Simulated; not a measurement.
Input (B3LYP-D3(BJ)/def2-TZVP):

Input:
```yaml
crystal:
  periodic: [false, false, false]
  atoms:
    - {symbol: C, position_ang: [0.00915905, 0.00856128, -0.00705917]}
    - {symbol: Te, position_ang: [-0.02589016, -0.02464586, 1.89769183]}
    - {symbol: Te, position_ang: [0.05021706, 0.04718199, -1.91061405]}
basis:
  gaussian:
    orbitals: def2-TZVP
hamiltonian:
  xc: b3lyp
  dispersion: d3bj
relax: {f_tol: 0.002, max_steps: 150}
```

Output:

```
Functional definition: B3LYP
integrals: 0.05 GiB planned
1026 factors; their error is unknown
mean field: 0.48 GiB planned
mean field evaluation 1: about -15619.5041 eV, gradient 5.9e1 eV
mean field evaluation 2: about -15576.3716 eV, gradient 1.3e2 eV
mean field evaluation 4: about -15627.1442 eV, gradient 1.1e1 eV
mean field evaluation 8: about -15627.4737 eV, gradient 1.9e-2 eV
mean field evaluation 16: about -15627.6719 eV, gradient 1.2e-4 eV
mean field -15627.67194901 eV, -574.3063513095 hartree, gradient 1.7e-5 eV, S^2 0.000000; 0 other end points of the search recorded, 0 dependent functions left out
the calculation of the forces begins
reference -15627.67214035 eV, -574.3063583411 hartree; 27, 27 occupied and 104, 104 virtual orbitals, 1026 factors
relax step   1: F+E_penalty+E_count = -15627.88016459 eV  Δ(F+E_penalty+E_count) = +0.000e0 eV  max|allowed force component| = 6.089e-2 eV/Å  Δτ_max = 0.0000 Å  (33 SCF iters, accepted)
these checks for a lower state are left out or cut short: starts, cluster_reference, orbital_swaps, neighbouring_geometries, increment
integrals: 0.05 GiB planned
1026 factors; their error is unknown
mean field: 0.48 GiB planned
mean field -15627.67190733 eV, -574.3063497779 hartree, gradient 8.0e-6 eV, S^2 0.000000; 0 other end points of the search recorded, 0 dependent functions left out
the calculation of the forces begins
reference -15627.67209863 eV, -574.3063568081 hartree; 27, 27 occupied and 104, 104 virtual orbitals, 1026 factors
relax step   2: F+E_penalty+E_count = -15627.88026436 eV  Δ(F+E_penalty+E_count) = -9.977e-5 eV  max|allowed force component| = 3.103e-3 eV/Å  Δτ_max = 0.0020 Å  (36 SCF iters, accepted)
these checks for a lower state are left out or cut short: starts, cluster_reference, orbital_swaps, neighbouring_geometries, increment
integrals: 0.05 GiB planned
1026 factors; their error is unknown
mean field: 0.48 GiB planned
mean field evaluation 32: about -15627.6719 eV, gradient 2.7e-4 eV
mean field -15627.67191375 eV, -574.3063500138 hartree, gradient 1.3e-5 eV, S^2 0.000000; 0 other end points of the search recorded, 0 dependent functions left out
the calculation of the forces begins
reference -15627.67210505 eV, -574.3063570440 hartree; 27, 27 occupied and 104, 104 virtual orbitals, 1026 factors
relax step   3: F+E_penalty+E_count = -15627.88026698 eV  Δ(F+E_penalty+E_count) = -2.624e-6 eV  max|allowed force component| = 5.684e-4 eV/Å  Δτ_max = 0.0008 Å  (37 SCF iters, accepted)
integrals: 0.05 GiB planned
1026 factors; their error is unknown
mean field: 0.48 GiB planned
mean field -15627.67191375 eV, -574.3063500138 hartree, gradient 2.3e-5 eV, S^2 0.000000; 1 other end points of the search recorded, 0 dependent functions left out
the calculation of the forces begins
reference -15627.67210505 eV, -574.3063570440 hartree; 27, 27 occupied and 104, 104 virtual orbitals, 1026 factors
Total energy: -15627.88045829 eV, -574.3140138842 hartree
Atom 0 at     0.011037     0.010253    -0.006664 Å, force     0.000503     0.000453    -0.000104 eV/Å
Atom 1 at    -0.026798    -0.025462     1.895931 Å, force    -0.000262    -0.000236     0.000568 eV/Å
Atom 2 at     0.049247     0.046307    -1.909249 Å, force    -0.000241    -0.000217    -0.000464 eV/Å
Dipole moment:     0.000077     0.000069     0.000009 e Å
```
